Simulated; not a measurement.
Excited configurations of Fm I: one electron is placed in a higher orbital outside [Rn] 5f12 7s1. The ground configuration is [Rn] 5f12 7s2. Method: non-relativistic Kohn-Sham, r2SCAN, spin-polarised, spherical densities, point nucleus; open shells are filled with parallel spins first (spin-orbit coupling, left out, can overturn this in heavy ions); meta-GGA in the generalised Kohn-Sham scheme; relativity is left out, which matters for an element this heavy; computed with a radial shooting solver on a logarithmic mesh with Libxc functionals. Excitation = E - E(ground); binding = E(ion) - E, where the ion is the core of charge +1; n* = 1/sqrt(2 binding) in atomic units, and the quantum defect is n - n*.

outer orbital  excitation (eV)  binding (eV)     n*  quantum defect  eigenvalue (eV)  <r> (bohr)
6d                       0.725         4.412  1.756           4.244           -1.524       3.542
7p                       1.329         3.809  1.890           5.110           -2.108       5.648
7d                       3.687         1.451  3.063           3.937           -0.700       11.65
7f                       4.515         0.622  4.677           2.323           -0.351       29.08

The Delta-SCF ionisation energy is 5.137 eV (NIST Atomic Spectra Database: 6.5 eV, semi-empirical). Self-interaction in the functional shifts the binding energies and quantum defects, so they are the method's values and not measured ones. Relativity is left out here, which matters for elements this heavy. Open shells are spherical and high-spin; term and fine-structure splittings are not resolved.

Timing: 6 timed runs behind this needed 0.35 to 0.45 s of wall time each (median 0.36 s), on one thread (processor not recorded).
